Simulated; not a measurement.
System: 1,1,1,2-tetrafluoroethane, C₂H₂F₄, charge 0, multiplicity 1. SMILES: FCC(F)(F)F

Atoms: F1, C2, C3, F4, F5, F6, H7, H8. Bonds: F1-C2, C2-C3, C2-H7, C2-H8, C3-F4, C3-F5, C3-F6.

Optimised bond lengths (Å) and angles (degrees) at several levels: SVWN5/def2-TZVP with the program; PBE/def2-TZVP with the program; r2SCAN/def2-TZVP with the program.

```json
[
 {"coordinate": "F1-C2", "SVWN5/def2-TZVP": "1.361", "PBE/def2-TZVP": "1.384", "r2SCAN/def2-TZVP": "1.375"},
 {"coordinate": "C2-C3", "SVWN5/def2-TZVP": "1.503", "PBE/def2-TZVP": "1.525", "r2SCAN/def2-TZVP": "1.514"},
 {"coordinate": "C2-H7", "SVWN5/def2-TZVP": "1.105", "PBE/def2-TZVP": "1.100", "r2SCAN/def2-TZVP": "1.093"},
 {"coordinate": "C3-F4", "SVWN5/def2-TZVP": "1.333", "PBE/def2-TZVP": "1.352", "r2SCAN/def2-TZVP": "1.340"},
 {"coordinate": "C3-F6", "SVWN5/def2-TZVP": "1.339", "PBE/def2-TZVP": "1.360", "r2SCAN/def2-TZVP": "1.348"},
 {"coordinate": "F1-C2-C3", "SVWN5/def2-TZVP": "109.6", "PBE/def2-TZVP": "109.9", "r2SCAN/def2-TZVP": "109.2"},
 {"coordinate": "F1-C2-H7", "SVWN5/def2-TZVP": "110.1", "PBE/def2-TZVP": "109.5", "r2SCAN/def2-TZVP": "109.6"},
 {"coordinate": "C3-C2-H7", "SVWN5/def2-TZVP": "108.5", "PBE/def2-TZVP": "108.7", "r2SCAN/def2-TZVP": "108.9"},
 {"coordinate": "H7-C2-H8", "SVWN5/def2-TZVP": "110.1", "PBE/def2-TZVP": "110.4", "r2SCAN/def2-TZVP": "110.7"},
 {"coordinate": "C2-C3-F4", "SVWN5/def2-TZVP": "111.8", "PBE/def2-TZVP": "112.0", "r2SCAN/def2-TZVP": "111.9"}
]
```
